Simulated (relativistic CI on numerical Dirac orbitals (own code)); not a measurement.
**Bh CIV: sensitivity of the levels to the model**

Base calculation: Dirac-Coulomb-Breit CI, KLI orbitals optimised for each configuration, a model potential for QED, unscaled Slater integrals.

CI space (outside the closed core 1s2): 2s2, 2s 2p, 2p2, 2p 3s, 2p 3p, 2s 3s, 2s 3p, 2s 3d, 2s 4s, 2s 4p, 2s 4d, 2s 4f, 2s 5s, 2s 5p, 3s2, 2s 5d, 2s 5f, 2s 5g, 3s 3p, 3p2. Levels of other configurations are missing.

Variants: (1) P86 correlation estimate; (2) QED terms removed; (3) configuration mixing switched off. Shifts of the energy above 2s2 1S_0, in eV, for the lowest level and the first level of each name with at least 55 % of one term (blank where a level changes its place among those of its configuration and J or its character, or is not in the variant):

```tsv
Level	Base	Δ(1)	Δ(2)	Δ(3)
2s2 1S_0	0.0	0.0	0.0	0.0
2s 2p 3P°_0	317.2	-0.2	+60.5	-14.1
2s 2p 3P°_1	357.5	-0.2	+60.5	-14.2
2p2 3P_0	882.4	-0.5	+121.4	-26.4
2s 2p 3P°_2	9277.5	-0.2	+66.9	-15.4
2s 2p 1P°_1	9434.1	-0.2	+67.0	-15.1
2p2 3P_1	9750.8	-0.5	+129.4	-15.0
2p2 1D_2	9761.7	-0.5	+129.4	-14.8
2p2 3P_2	18758.0	-0.5	+135.9	-15.2
2p2 1S_0	18874.3	-0.5	+136.0	-16.6
2s 3s 3S_1	27741.4	+1.1	+62.3	-14.8
2s 3s 1S_0	27815.0	+1.1	+63.0	-10.5
2s 3p 3P°_1	27876.3	+1.1	+81.5	-12.7
2s 3p 3P°_0	27884.7	+1.1	+81.1	-15.7
2p 3s 3P°_0	28118.9	+0.9	+124.9	-15.7
2p 3s 3P°_1	28121.8	+0.9	+124.4	-18.0
2p 3p 3D_1	28183.8	+1.0	+143.6	-15.4
2p 3p 3P_0	28306.3	+1.0	+142.9	-21.3
2s 3p 3P°_2	30545.3	+1.1	+81.6	-15.5
2s 3p 1P°_1	30558.7	+1.1	+81.6	-15.7
2s 3d 3D_1	30592.5	+1.3	+87.3	-15.5
2s 3d 3D_2	30594.3	+1.3	+87.3	-14.9
```

At this charge energies of transitions that change n are usually good to better than 1 %, and those within a shell (Δn = 0) to a few per cent.

Ionisation energy from the two ground configurations alone: base 47804.8 eV; QED terms removed 47894.5 eV. The NIST ASD value (theoretical) is 47800 eV.

LS names give the leading component of a level, which can be under half, so a name can repeat, a term be missing and a line seem to break the LS rules.

Time and hardware: 4 timed runs behind this took 0.34 to 1.5 s of wall time each, on one thread (processor not recorded).
